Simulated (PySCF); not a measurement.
What does the PBE0-D3(BJ)/def2-SVP structure of TiCp*(NH2)3 (`C[c]12->[Ti+]345([NH2])([NH2])([NH2])<-[c]1(C)[c]->3(C)[c-]->4(C)[c]->52C`) look like in three dimensions? (Singlet state.)

```xyz
35
C10H21N3Ti angstrom
Ti     0.0010    0.0813   -1.2375
C     -0.9890    2.4569    1.0191
C     -0.4394    1.0777    0.8697
C     -1.2181   -0.1167    0.7866
C     -2.7112   -0.1615    0.7458
C     -0.3253   -1.2179    0.7381
C     -0.6828   -2.6663    0.7112
C      1.0045   -0.7061    0.7622
C      2.2474   -1.5343    0.7419
C      0.9317    0.7116    0.8698
C      2.0890    1.6489    0.9723
H     -1.1352    2.7141    2.0819
H     -1.9648    2.5547    0.5217
H     -0.3155    3.2158    0.5932
H     -3.0792   -1.1589    0.4679
H     -3.1043    0.5530    0.0067
H     -3.1506    0.0896    1.7258
H     -0.0556   -3.2216   -0.0008
H     -0.5515   -3.1227    1.7069
H     -1.7316   -2.8228    0.4209
H      2.1654   -2.3742    0.0357
H      2.4617   -1.9615    1.7365
H      3.1265   -0.9397    0.4541
H      2.9614    1.2752    0.4193
H      2.3926    1.7938    2.0231
H      1.8443    2.6379    0.5597
N      1.7215    0.2775   -2.0092
H      2.6215   -0.0502   -1.6714
H      1.8613    0.9314   -2.7745
N     -0.9893    1.5210   -1.9772
H     -1.1527    2.4577   -1.6209
H     -1.5976    1.3435   -2.7715
N     -0.7143   -1.4189   -2.1492
H     -0.2142   -1.8088   -2.9432
H     -1.4523   -2.0562   -1.8655
```

Any rigid rotation of these coordinates is as good. Atoms count from 1 in this order. Ti1 (titanium bonded to 5 C and 3 N) has angles from 34.7° to 145.4°. All 3 N–Ti bonds measure 1.896 to 1.898 Å. The C–C distances run from 1.418 Å (C4–C6) to 1.494 Å (C4–C5), a spread of 0.076 Å. Of the pairs four or more bonds apart, H15···H20 is among the closest relative to their van der Waals radii: 2.14 Å, 89 % of the sum of Bondi's values.

Bonds between heavy atoms (Å): Ti1–C3 2.372, Ti1–C4 2.371, Ti1–C6 2.387, Ti1–C8 2.372, Ti1–C10 2.388, Ti1–N27 1.896, Ti1–N30 1.898, Ti1–N33 1.896, C2–C3 1.492, C3–C4 1.428, C3–C10 1.419, C4–C5 1.494, C4–C6 1.418, C6–C7 1.492, C6–C8 1.425, C8–C9 1.494, C8–C10 1.424, C10–C11 1.493.

Method: PBE0-D3(BJ)/def2-SVP geometry optimisation, gas phase (PySCF 2.14.0).

PBE0-D3(BJ)/def2-SVP frequencies: not computed here. Torsions: Ti1–C3–C4–Ti1 0°, Ti1–C3–C10–Ti1 0°, Ti1–C4–C6–Ti1 0°, Ti1–C6–C8–Ti1 0°, Ti1–C8–C10–Ti1 0°.

Cost: a run of the PBE0-D3(BJ)/def2-SVP geometry optimisation behind this (35 atoms in its input) took 19 min of wall time on 2 threads of AMD EPYC 9R45, with a peak memory of 3.2 GiB. The host was shared with other jobs, which can slow a run.
